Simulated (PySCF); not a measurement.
Positional isomers: cyclohexane boryl+boryl. Gas-phase values, no solvent. One relaxed conformer stands for each flexible species; it need not be the lowest. Strings in code marks are SMILES.

Computed with B3LYP-D3(BJ)/def2-TZVP // B3LYP-D3(BJ)/def2-SVP (PySCF). B3LYP has the VWN-RPA correlation part, as in Gaussian. Excitations are Tamm–Dancoff values on a coarser integration grid. The basis has no diffuse functions, so Rydberg states are missing or too high.

```csv
species,LUMO (eV),T1 excitation (TDA) (eV),S1 oscillator strength,S1–T1 gap (TDA) (eV),HOMO (eV)
`C1CCCC(C1)(B)B`,-2.66,3.46,0.008,0.68,?
`B[C@H]1CC[C@@H](B)CC1`,-1.53,4.76,0.003,0.46,-7.87
`C1[C@H](B)CC[C@H](C1)B`,-1.48,?,0.000,?,-7.99
`B[C@H]1C[C@@H](CCC1)B`,-1.70,4.68,0.001,0.40,-7.86
`B[C@@H]1CCC[C@H](B)C1`,-1.63,?,0.000,0.39,-7.71
`C1CC[C@@H](B)[C@H](C1)B`,-1.58,?,0.001,0.43,-7.84
`B[C@@H]1CCCC[C@H]1B`,?,4.60,?,0.49,?
```

Problem. Fill in the missing entries.

Solution. 
- `C1CCCC(C1)(B)B`, HOMO (eV): -7.78
- `C1[C@H](B)CC[C@H](C1)B`, T1 excitation (TDA) (eV): 4.86
- `C1[C@H](B)CC[C@H](C1)B`, S1–T1 gap (TDA) (eV): 0.54
- `B[C@@H]1CCC[C@H](B)C1`, T1 excitation (TDA) (eV): 4.61
- `C1CC[C@@H](B)[C@H](C1)B`, T1 excitation (TDA) (eV): 4.74
- `B[C@@H]1CCCC[C@H]1B`, LUMO (eV): -1.54
- `B[C@@H]1CCCC[C@H]1B`, S1 oscillator strength: 0.007
- `B[C@@H]1CCCC[C@H]1B`, HOMO (eV): -7.77
